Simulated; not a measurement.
The nobelium ion No56+, 46 electrons, occupied as [Kr] 4d10.

Calculated with a radial shooting solver on a logarithmic mesh with Libxc functionals: Dirac Kohn-Sham, PBE, spin-unpolarised, spherical densities, finite nucleus; Fermi nuclear charge, rms radius 5.9 fm (estimated from 0.836 A^(1/3) + 0.57 fm).

Energy parts (hartree):
| part | energy |
|---|---|
| total | -34457.6448 |
| kinetic | 45662.5076 |
| electron-nucleus | -86617.9511 |
| Hartree | 6956.4487 |
| exchange-correlation | -458.6501 |

Orbitals (lengths in bohr, moments of r in powers of bohr; r(90%) holds 90 % of the orbital's charge):
| orbital | occ. | eigenvalue (hartree) | r(90%) | <r^2> | small-component weight |
|---|---|---|---|---|---|
| 1s1/2 | 2 | -5601.253 | 0.0218 | 0.0001930 | 1.63e-01 |
| 2s1/2 | 2 | -1176.801 | 0.0764 | 0.002789 | 3.92e-02 |
| 2p1/2 | 2 | -1144.242 | 0.0654 | 0.001866 | 3.96e-02 |
| 2p3/2 | 4 | -905.8665 | 0.0810 | 0.003018 | 3.18e-02 |
| 3s1/2 | 2 | -384.8308 | 0.184 | 0.01790 | 1.39e-02 |
| 3p1/2 | 2 | -369.7974 | 0.176 | 0.01585 | 1.38e-02 |
| 3p3/2 | 4 | -312.4147 | 0.204 | 0.02156 | 1.16e-02 |
| 3d3/2 | 4 | -289.2356 | 0.181 | 0.01594 | 1.14e-02 |
| 3d5/2 | 6 | -278.3500 | 0.188 | 0.01740 | 1.09e-02 |
| 4s1/2 | 2 | -171.1997 | 0.363 | 0.07357 | 5.93e-03 |
| 4p1/2 | 2 | -164.2970 | 0.360 | 0.07129 | 5.86e-03 |
| 4p3/2 | 4 | -145.8664 | 0.402 | 0.08977 | 5.09e-03 |
| 4d3/2 | 4 | -135.3468 | 0.393 | 0.08302 | 4.90e-03 |
| 4d5/2 | 6 | -131.8486 | 0.404 | 0.08793 | 4.73e-03 |

The highest occupied level is 4d5/2 at -3587.8 eV. Summed over all electrons, <r^2> = 1.852 bohr^2, which gives a Langevin (diamagnetic) susceptibility term of -1.47 x 10^-6 cm^3/mol.

The calculation behind this needed 0.11 s on one thread (processor not recorded).
